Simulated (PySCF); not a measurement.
C2H7BrInNO (SMILES C[N](C)[In]([OH])[Br]), singlet, geometry from GFN2-xTB (such geometries of metal compounds can be far from the true shape) (core potentials on In).

The PySCF input:
```python
from pyscf import gto, scf, dft

mol = gto.M(
    atom='''
In    0.08283982    0.43406012   -0.34516041
Br   -1.02783785   -1.81196698   -0.36702811
O     0.04687609    1.37608047   -2.06433467
H     0.51741559    2.20840089   -2.06907439
N     1.22325194    1.30833139    1.31387965
C     2.10757891    0.32609903    1.88703889
C     0.37512969    1.89615735    2.32173009
H     2.75525836    0.82623796    2.61378551
H     1.58224281   -0.48576267    2.41102137
H     2.73078309   -0.10344846    1.09792954
H    -0.18901680    1.15570211    2.90632123
H     1.00811848    2.45754871    3.01640589
H    -0.32365231    2.59071810    1.84736027
''',
    basis='def2-svpd',
    ecp={'In': 'def2-svpd'},
    verbose=4,
    max_memory=1800,
)

mf = dft.RKS(mol)
mf.xc = 'pbe'
mf = mf.density_fit(auxbasis='def2-universal-jkfit')
mf.kernel()
```

**Question.** What is the computed total energy (DF-PBE/def2-SVPD run with PySCF)?

**Answer.** -2973.643459 Ha

**Question.** What is the computed Mulliken (on the basis functions themselves) charges in atom order (DF-PBE/def2-SVPD)?

**Answer.** In1 1.04, Br2 -0.47, O3 -0.63, H4 0.17, N5 -0.87, C6 0.73, C7 0.71, H8 -0.07, H9 0.00, H10 -0.28, H11 0.00, H12 -0.06, H13 -0.28. The strongly positive methyl carbons and negative hydrogens are an artefact of Mulliken's partition with diffuse basis functions, not the real polarity of the C–H bonds.

**Question.** What dipole moment does DF-PBE/def2-SVPD give?

**Answer.** 3.16 D
